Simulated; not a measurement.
Values are calculated unless marked as measured or tabulated.
Hs II, 107 electrons, occupied as [Hg] 5f14 6p5 6d5 7s2 7p1 (not the ground configuration).

Level of theory: scalar-relativistic Kohn-Sham, OLYP, spin-polarised, spherical densities, point nucleus; open shells are filled with parallel spins first (spin-orbit coupling, left out, can overturn this in heavy ions) (a radial shooting solver on a logarithmic mesh with Libxc functionals).

Energy parts (eV):
| part | energy |
|---|---|
| total | -1160174.48 |
| kinetic | 1509798.70 |
| electron-nucleus | -3068396.23 |
| Hartree | 416121.52 |
| exchange-correlation | -17698.47 |

Orbitals (lengths in bohr, moments of r in powers of bohr; r(max) is where P^2 peaks):
orbital  occ.  eigenvalue (eV)   <1/r>       <r^4>    r(max)
1s up       1        -175157.3   173.9   7.698e-08  0.005744
1s down     1        -175157.2   173.9   7.698e-08  0.005744
2s up       1        -35056.24   40.92   9.620e-06   0.03662
2s down     1        -35056.03   40.92   9.620e-06   0.03662
2p up       3        -26850.93   29.84  0.00001108   0.03348
2p down     3        -26850.70   29.84  0.00001108   0.03348
3s up       1        -9303.883   14.66   0.0003416    0.1055
3s down     1        -9303.763   14.66   0.0003416    0.1055
3p up       3        -7106.271   11.65   0.0004872    0.1133
3p down     3        -7106.147   11.65   0.0004872    0.1133
3d up       5        -5701.297   10.56   0.0003886   0.09357
3d down     5        -5701.124   10.56   0.0003886   0.09357
4s up       1        -2609.172   6.405    0.006443    0.2340
4s down     1        -2608.964   6.405    0.006443    0.2340
4p up       3        -1898.443   5.269     0.01018    0.2598
4p down     3        -1898.240   5.269     0.01018    0.2598
4d up       5        -1363.163   4.729     0.01239    0.2623
4d down     5        -1362.929   4.729     0.01238    0.2623
4f up       7        -850.6299   4.379     0.01159    0.2217
4f down     7        -850.4077   4.380     0.01158    0.2217
5s up       1        -659.9917   3.012     0.09651    0.4689
5s down     1        -659.5197   3.011     0.09655    0.4689
5p up       3        -426.5589   2.480      0.1745    0.5344
5p down     3        -426.1699   2.479      0.1743    0.5345
5d up       5        -235.3675   2.106      0.3113    0.5899
5d down     5        -234.9571   2.107      0.3087    0.5901
6s up       1        -122.8066   1.329       1.886    0.9491
6s down     1        -120.6990   1.344       1.815    0.9447
6p up       3         -63.8067   1.021       4.850     1.157
6p down     2         -60.1376   1.037       4.692     1.145
5f up       7         -60.0183   1.631      0.9859    0.6690
5f down     7         -59.0242   1.645      0.9241    0.6680
6d up       5         -19.3152  0.7003       23.50     1.528
7s up       1         -19.1037  0.5237       64.14     2.176
7s down     1         -15.9861  0.4907       85.26     2.248
6d down     0         -15.0111  0.6844       30.36     1.519
7p up       1          -8.7025  0.3617       294.4     2.973
7p down     0          -7.5273  0.3191       444.2     3.216

The highest occupied level is 7p up at -8.703 eV. The configuration is held as typed, so some empty levels lie below it. Summed over all electrons, <r^2> = 78.75 bohr^2, which gives a Langevin (diamagnetic) susceptibility term of -62.4 x 10^-6 cm^3/mol. Spin moment in Bohr magnetons: 7. The density falls to 0.001 e/bohr^3 at r = 4.57 bohr.

Timing: the run behind this took 0.5 s of wall time on one thread of Intel Xeon Platinum 8488C. The host was shared with other jobs, which can slow a run.
